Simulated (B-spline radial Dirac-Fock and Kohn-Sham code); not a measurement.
# Scattering functions of Md⁶⁺

System: mendelevium as Md⁶⁺ in the configuration 1s2 2s2 2p6 3s2 3p6 3d10 4s2 4p6 4d10 4f14 5s2 5p6 5d10 5f9 6s2 6p6.

These are calculated numbers from a radial B-spline solver; the model is configuration-average Dirac-Fock orbitals. f₀ is the Fourier transform of the spherical electron density, S the Waller-Hartree incoherent function, and s = sin θ/λ. The electron scattering factor follows from the Mott-Bethe formula f_e = 0.023934 Å⁻¹·(Z − f₀)/s².

| s (Å⁻¹) | f₀ | S | f_e (Å) |
| --- | --- | --- | --- |
| 0 | 95.000 | 0.000 | – |
| 0.06 | 93.994 | 0.998 | 46.580 |
| 0.07 | 93.638 | 1.340 | 35.962 |
| 0.09 | 92.777 | 2.143 | 24.298 |
| 0.11 | 91.732 | 3.076 | 18.332 |
| 0.14 | 89.861 | 4.644 | 13.602 |
| 0.17 | 87.689 | 6.320 | 11.024 |
| 0.21 | 84.454 | 8.588 | 8.980 |
| 0.26 | 80.111 | 11.344 | 7.396 |
| 0.33 | 73.974 | 15.001 | 5.940 |
| 0.41 | 67.463 | 18.934 | 4.775 |
| 0.51 | 60.502 | 23.415 | 3.727 |
| 0.64 | 53.273 | 28.526 | 2.789 |
| 0.8 | 46.375 | 34.141 | 2.043 |
| 1 | 39.744 | 40.359 | 1.466 |
| 1.25 | 33.425 | 46.989 | 1.035 |
| 1.56 | 27.317 | 53.343 | 0.725 |
| 1.95 | 21.384 | 59.122 | 0.501 |
| 2.43 | 16.608 | 64.821 | 0.342 |
| 3.03 | 13.485 | 70.768 | 0.228 |
| 3.79 | 11.038 | 76.348 | 0.150 |
| 4.73 | 8.383 | 80.803 | 0.099 |
| 5.9 | 6.125 | 84.419 | 0.065 |

f₀ starts at the number of electrons, 95, and has fallen to half at s ≈ 0.77 Å⁻¹. The sum of ⟨r²⟩ over the electrons is 38.50 bohr². For an ion f_e diverges as s goes to zero, because of the net charge.
